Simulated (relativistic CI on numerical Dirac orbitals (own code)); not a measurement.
## Line list: Forbidden lines, Bh XV

These numbers are calculated, not measured: Dirac-Coulomb-Breit CI, orbitals from a KLI potential per configuration, a model potential for QED, unscaled Slater integrals (own radial code, finite nucleus).

Configuration list (outside the closed core [Xe] 4f14 5d10): 5f7.6s2.6p6, 5f9.6s2.6p4, 5f8.6s2.6p5, 5f8.6s.6p6, 5f9.6s.6p5, 5f6.6s2.6p6.7s, 5f8.6p6.7s, 5f6.6s2.6p6.8s. Levels of other configurations are missing.

| λ vac (Å) | Lower | Upper | Type | A (s⁻¹) | E lower (cm⁻¹) | E upper (cm⁻¹) |
| --- | --- | --- | --- | --- | --- | --- |
| 2294.6 | 5f9.6s2.6p4 8I°_19/2 [1] | 5f9.6s2.6p4 4L°_19/2 [24] | M1 | 1.14e+03 | 0.0 | 43581.1 |
| 2677.5 | 5f9.6s2.6p4 6G°_13/2 [4] | 5f9.6s2.6p4 6G°_11/2 [35] | M1 | 2.84e+02 | 13397.9 | 50745.7 |
| 2692.6 | 5f9.6s2.6p4 6I°_17/2 [2] | 5f9.6s2.6p4 4I°_15/2 [32] | M1 | 3.96e+02 | 12426.9 | 49565.3 |
| 2741.6 | 5f9.6s2.6p4 6H°_15/2 [3] | 5f9.6s2.6p4 4I°_15/2 [32] | M1 | 2.07e+02 | 13089.6 | 49565.3 |
| 2764.9 | 5f9.6s2.6p4 6G°_13/2 [4] | 5f9.6s2.6p4 4I°_15/2 [32] | M1 | 2.02e+01 | 13397.9 | 49565.3 |
| 2859.6 | 5f9.6s2.6p4 6H°_15/2 [3] | 5f9.6s2.6p4 6H°_13/2 [30] | M1 | 1.88e+02 | 13089.6 | 48059.8 |
| 2885.0 | 5f9.6s2.6p4 6G°_13/2 [4] | 5f9.6s2.6p4 6H°_13/2 [30] | M1 | 6.95e+01 | 13397.9 | 48059.8 |
| 3129.7 | 5f9.6s2.6p4 8I°_19/2 [1] | 5f9.6s2.6p4 8I°_17/2 [12] | M1 | 1.05e+03 | 0.0 | 31952.0 |
| 3137.9 | 5f9.6s2.6p4 6H°_15/2 [5] | 5f9.6s2.6p4 4I°_15/2 [32] | M1 | 1.64e+02 | 17696.3 | 49565.3 |
| 3156.3 | 5f9.6s2.6p4 6G°_13/2 [4] | 5f9.6s2.6p4 6G°_11/2 [27] | M1 | 7.39e+02 | 13397.9 | 45080.5 |
| 3184.9 | 5f9.6s2.6p4 6I°_17/2 [2] | 5f9.6s2.6p4 4I°_15/2 [25] | M1 | 1.21e+02 | 12426.9 | 43825.3 |
| 3253.5 | 5f9.6s2.6p4 6H°_15/2 [3] | 5f9.6s2.6p4 4I°_15/2 [25] | M1 | 9.47e+01 | 13089.6 | 43825.3 |
| 3293.4 | 5f9.6s2.6p4 6H°_15/2 [5] | 5f9.6s2.6p4 6H°_13/2 [30] | M1 | 7.64e+02 | 17696.3 | 48059.8 |
| 3406.9 | 5f9.6s2.6p4 6G°_13/2 [4] | 5f9.6s2.6p4 6G°_11/2 [23] | M1 | 2.37e+02 | 13397.9 | 42749.8 |
| 3696.5 | 5f9.6s2.6p4 6H°_15/2 [3] | 5f9.6s2.6p4 6H°_13/2 [20] | M1 | 6.11e+02 | 13089.6 | 40142.4 |
| 3733.6 | 5f9.6s2.6p4 6G°_13/2 [7] | 5f9.6s2.6p4 6G°_11/2 [35] | M1 | 5.26e+02 | 23961.8 | 50745.7 |
| 3768.3 | 5f9.6s2.6p4 4D°_7/2 [8] | 5f9.6s2.6p4 6F°_5/2 [34] | M1 | 3.00e+02 | 24200.9 | 50738.2 |
| 4000.3 | 5f9.6s2.6p4 4G°_11/2 [6] | 5f9.6s2.6p4 4F°_9/2 [31] | M1 | 4.04e+01 | 23137.0 | 48134.9 |
| 4012.4 | 5f9.6s2.6p4 4G°_11/2 [6] | 5f9.6s2.6p4 6H°_13/2 [30] | M1 | 5.44e+01 | 23137.0 | 48059.8 |
| 4178.2 | 5f9.6s2.6p4 4D°_7/2 [8] | 5f9.6s2.6p4 4F°_9/2 [31] | M1 | 3.60e+01 | 24200.9 | 48134.9 |
| 4463.6 | 5f9.6s2.6p4 6I°_17/2 [2] | 5f9.6s2.6p4 6H°_15/2 [17] | M1 | 2.13e+02 | 12426.9 | 34830.1 |
| 4500.9 | 5f9.6s2.6p4 6G°_13/2 [9] | 5f9.6s2.6p4 4I°_15/2 [32] | M1 | 2.54e+01 | 27347.4 | 49565.3 |
| 4665.9 | 5f9.6s2.6p4 6G°_13/2 [4] | 5f9.6s2.6p4 6H°_15/2 [17] | M1 | 7.34e+01 | 13397.9 | 34830.1 |
| 4824.4 | 5f9.6s2.6p4 4G°_11/2 [6] | 5f9.6s2.6p4 4F°_9/2 [26] | M1 | 5.12e+01 | 23137.0 | 43864.9 |
| 5098.7 | 5f9.6s2.6p4 4G°_11/2 [6] | 5f9.6s2.6p4 6G°_11/2 [23] | M1 | 4.80e+01 | 23137.0 | 42749.8 |
| 5121.6 | 5f9.6s2.6p4 6I°_17/2 [2] | 5f9.6s2.6p4 8I°_17/2 [12] | M1 | 2.22e+01 | 12426.9 | 31952.0 |
| 5639.2 | 5f9.6s2.6p4 6G°_13/2 [9] | 5f9.6s2.6p4 6G°_11/2 [27] | M1 | 3.79e+01 | 27347.4 | 45080.5 |
| 5836.4 | 5f9.6s2.6p4 6H°_15/2 [5] | 5f9.6s2.6p4 6H°_15/2 [17] | M1 | 2.79e+01 | 17696.3 | 34830.1 |
| 6492.5 | 5f9.6s2.6p4 6G°_13/2 [9] | 5f9.6s2.6p4 6G°_11/2 [23] | M1 | 4.44e+01 | 27347.4 | 42749.8 |
| 8047.1 | 5f9.6s2.6p4 8I°_19/2 [1] | 5f9.6s2.6p4 6I°_17/2 [2] | M1 | 9.35e+00 | 0.0 | 12426.9 |

Terms are leading LS components. Brackets give the number of a level in order of energy, since labels repeat. The list gives strong lines, with weight on those to low levels, among the lowest 400 of 9489 levels, so that lines to higher ones, which can be the strongest, are missing. Levels whose partners in the same complex of configurations lie outside the list can be far off, and so can their lines. Rates are taken at the computed energies, electric ones in the length gauge.

At this charge energies of transitions that change n are usually good to better than 1 %, and those within a shell (Δn = 0) to a few per cent. Terms inside the open d or f shell come out 10 to 20 % too wide with unscaled integrals. Levels and lines within the n = 5 or 6 shells can be off by up to 10 % or somewhat more, and those that change n by about 2 %, since core polarisation is missing. The computed lowest level isn't the tabulated ground level, which NIST ASD gives as 5f7 8S°7/2.

LS names give the leading component of a level, which can be under half, so a name can repeat, a term be missing and a line seem to break the LS rules.

Time and hardware: the run behind this took 17 s of wall time on one thread (processor not recorded).
